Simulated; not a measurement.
Relaxation of CH$_{4}$ClNSi (8 atoms, charge 0, multiplicity 1), to a largest force component of 0.02 eV/Å in at most 50 steps.

The calculation used RHF/def2-SVP.

```xyz
8
Properties=species:S:1:pos:R:3
C -0.277 1.387 -0.056
N -0.059 0.542 0.824
Si 0.306 -1.041 0.223
Cl -1.187 -1.847 -0.746
H -0.321 1.257 -1.179
H -0.584 2.470 0.255
H 1.472 -0.917 -0.739
H 0.741 -1.909 1.362
```

Where does it end, and by what steps?

The forces met the threshold. After 15 steps the energy has fallen by 0.580 eV; H5 moved furthest, 1.02 Å.

```
step  energy less start (eV)  largest force component (eV/Å)  accepted
   0                  0.0000                           3.616       yes
   1                 -0.2109                           2.029       yes
   2                 -0.3509                           1.263       yes
   3                 -0.3140                           1.366        no
   4                 -0.4240                           0.327       yes
   5                 -0.4341                           0.125       yes
   6                 -0.4381                           0.151       yes
   7                 -0.4409                           0.680       yes
   8                 -0.4649                           0.523       yes
   9                 -0.4817                           1.020       yes
  10                 -0.5523                           0.496       yes
  11                 -0.5759                           0.157       yes
  12                 -0.5737                           0.268        no
  13                 -0.5793                           0.049       yes
  14                 -0.5800                           0.022       yes
  15                 -0.5801                           0.001       yes
```

```xyz
8
Properties=species:S:1:pos:R:3
C -0.402 1.480 -0.042
N 0.401 0.642 0.412
Si 0.503 -1.063 0.168
Cl -1.004 -1.755 -1.100
H -1.228 1.231 -0.717
H -0.315 2.537 0.221
H 1.792 -1.385 -0.457
H 0.345 -1.745 1.459
```

The run took 31 s on 1 CPU thread of a shared host.
